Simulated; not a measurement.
Results of a calculation; reference values are marked as such.
The nuclear charge of the radium ion Ra2+ is varied continuously with 86 electrons held in [Rn]. Code: a radial shooting solver on a logarithmic mesh with Libxc functionals. Model: scalar-relativistic Kohn-Sham, PBE, spin-unpolarised, spherical densities, finite nucleus; Fermi nuclear charge, rms radius 5.7211 fm. By the Hellmann-Feynman theorem dE/dZ = E(electron-nucleus)/Z, the electronic potential at the nucleus (averaged over a nucleus of fixed radius). The scalar-relativistic energy here is not variational (the density holds large components alone), so the two differ by a part that grows with Z.

Z = 87.6: E (hartree) -24675.0909; E(electron-nucleus)/Z (hartree) -707.453; HOMO 6p; e(HOMO) (eV) -23.996; <r> HOMO (bohr) 2.125
Z = 87.8: E (hartree) -24818.4649; E(electron-nucleus)/Z (hartree) -710.062; HOMO 6p; e(HOMO) (eV) -26.303; <r> HOMO (bohr) 2.092
Z = 88: E (hartree) -24962.3763; E(electron-nucleus)/Z (hartree) -712.676; HOMO 6p; e(HOMO) (eV) -28.664; <r> HOMO (bohr) 2.060
Z = 88.2: E (hartree) -25106.8261; E(electron-nucleus)/Z (hartree) -715.295; HOMO 6p; e(HOMO) (eV) -31.078; <r> HOMO (bohr) 2.030
Z = 88.4: E (hartree) -25251.8155; E(electron-nucleus)/Z (hartree) -717.920; HOMO 6p; e(HOMO) (eV) -33.545; <r> HOMO (bohr) 2.001
Z = 88.6: E (hartree) -25397.3458; E(electron-nucleus)/Z (hartree) -720.550; HOMO 6p; e(HOMO) (eV) -36.063; <r> HOMO (bohr) 1.974
Z = 88.8: E (hartree) -25543.4181; E(electron-nucleus)/Z (hartree) -723.185; HOMO 6p; e(HOMO) (eV) -38.631; <r> HOMO (bohr) 1.947
Z = 89: E (hartree) -25690.0338; E(electron-nucleus)/Z (hartree) -725.826; HOMO 6p; e(HOMO) (eV) -41.248; <r> HOMO (bohr) 1.922

The central difference of E at Z = 88 is -720.903 hartree, to compare with the third column; the second derivative is -13.5 hartree.

Timing: 8 timed runs behind this took 0.17 s of wall time each, on one thread (processor not recorded).
